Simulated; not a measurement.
System: N₂O, net charge -1, doublet state. 
Coordinates optimised at B3LYP-D3(BJ)/def2-TZVP:
```xyz
3

N     -0.0270     0.1527    -1.1784
N      0.0610    -0.3325    -0.0951
O     -0.0297     0.1572     1.1143
```
Charge -1, spin multiplicity 2.

Basis-set convergence of Hartree-Fock and CCSD(T) correlation energies (hartree) with the program. Cores are frozen in the correlated levels unless marked. UHF or UKS for open shells. No spin-orbit coupling. No relativistic terms. This anion needs diffuse functions, which these sets lack.

 The program attaches cautions to coupled-cluster runs of this state: large orbital response.

```csv
basis,functions,E(HF),"E(corr, CCSD(T))"
cc-pVDZ,42,-183.65585,-0.52024
cc-pVTZ,90,-183.71873,-0.65470
cc-pVQZ,165,?,?
```

**Question.** Complete the blanks.

**Answer.** 
- cc-pVQZ, E(HF): -183.73817
- cc-pVQZ, E(corr, CCSD(T)): -0.70173
